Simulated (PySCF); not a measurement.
## Unknowns

PySCF 2.14 calculation with couplings computed with B3LYP/pcJ-1, shieldings: GIAO PBE0/pcSseg-1 and GFN2-xTB structure; fast rotation and ring inversion assumed for equivalent nuclei, one computed conformer, gas phase, non-relativistic.

Shifts are taken against calculated references (same method and geometry level): 1H (31.72 ppm) and 13C (186.93 ppm) against TMS. Multiplet labels drop J under 1 Hz and among equivalent protons, and merge close values. Unscaled 3J(H,H) run several per cent high. Splittings of carbon signals by F and P are missing where no couplings were computed. Where no couplings were computed, multiplicities follow the n + 1 count of equivalent neighbours, and m marks all less simple cases (inequivalent or close neighbours, rings, F or P nearby). Acid and N–H amide carbonyl carbons lie up to 10 ppm further downfield in solution (hydrogen bonding). Shifts are as computed. Against solution values, carbons near 30 ppm lie about +3 ppm off and those near 130 ppm about +5 ppm; carbons on Cl a further +6 ppm (rms about the fit 2.1 ppm; single classes can miss by 10 ppm). Of 1328 compounds with measured shifts, 309 miss one by over three times the rms of a fit or turn the order of signals round; such compounds aren't used in these exercises. Signals without a measured value on file couldn't be tested in this way; 1H shifts scatter by 0.2 ppm about their fit, and single ones miss by 0.5 ppm. Carbons bonded to Cl come out too deshielded. OH and NH positions are gas-phase values without hydrogen bonding to other molecules.

**Question.** C5H9N2P. 1H NMR (600 MHz, computed): δ 6.77 (m, 2H), 6.10 (m, 2H), 2.96 (m, 3H), 1.45 (br s, 1H), -0.14 (br s, 1H). 13C{1H} NMR (computed): δ 144.5 (CH), 137.6 (CH), 32.6 (CH3). Identify the compound.

**Answer.** SMILES CNP1(=N)C=CC=C1. 3 carbon signals for 5 carbons: some carbons are equivalent by symmetry or fast rotation. Carbon types of the structure: 4 × CH, 1 × CH3, leaving 2 H on heteroatoms. δC 144.5, 137.6: alkene CH; the olefinic region. δC 32.6: methyl carbon bonded to N; pulled downfield by the heteroatom. δH 6.77, 6.10: hydrogen on an alkene CH; olefinic region. δH -0.14: hydrogen on a nitrogen bonded to P; exchangeable, gas-phase position.

This is the structure that produced the data.

**Question.** C2H4O2. 1H NMR (500 MHz, computed): δ 5.97 (br s, 1H), 2.11 (s, 3H). 13C{1H} NMR (computed): δ 174.7, 21.3. Identify the compound.

**Answer.** SMILES CC(=O)O. Rings plus π bonds: 1 (no ring in the answer). 2 carbon signals for 2 carbons: no two carbons are equivalent. Carbon types of the structure: 1 × C, 1 × CH3, leaving 1 H on heteroatoms. δC 174.7: carboxylic acid carbon; lone-pair donation from the attached heteroatom keeps it upfield of a ketone carbonyl. δC 21.3: methyl carbon α to a carbonyl; α to the electron-withdrawing carbonyl group. δH 5.97: hydrogen on an acid hydroxyl oxygen; exchangeable, gas-phase position. δH 2.11: hydrogen on a methyl carbon α to a carbonyl; α to C=O.

**Question.** C3H6Cl2. 1H NMR (400 MHz, computed): δ 5.57 (t, 1H), 2.09 (m, 2H), 1.11 (t, 3H). 13C{1H} NMR (computed): δ 89.4 (CH), 42.6 (CH2), 14.2 (CH3). What is it?

**Answer.** 1,1-dichloropropane. The formula gives 0 degrees of unsaturation. 3 carbon signals for 3 carbons: no two carbons are equivalent. Carbon types of the structure: 1 × CH, 1 × CH2, 1 × CH3, which accounts for all hydrogens. δC 89.4: sp3 CH bonded to 2 Cl; 2 electronegative neighbours deshield it. δC 42.6: sp3 CH2; aliphatic region, no heteroatom directly attached. δH 5.57: hydrogen on an sp3 CH bonded to 2 Cl; its carbon carries Cl, an electronegative neighbour. δH 1.11: hydrogen on a methyl carbon; far from electronegative atoms and π systems.

This is the structure that produced the data.

Wall time of the runs: PBE0/pcSseg-1 NMR shielding (3 runs, 8 to 17 atoms), 4.9 to 88 s each; B3LYP/pcJ-1 indirect spin-spin coupling (8 atoms), 14 s. They ran on one thread of Arm Neoverse V2 (where recorded). Each time covers all that its run computed. Some hosts were shared with other jobs.
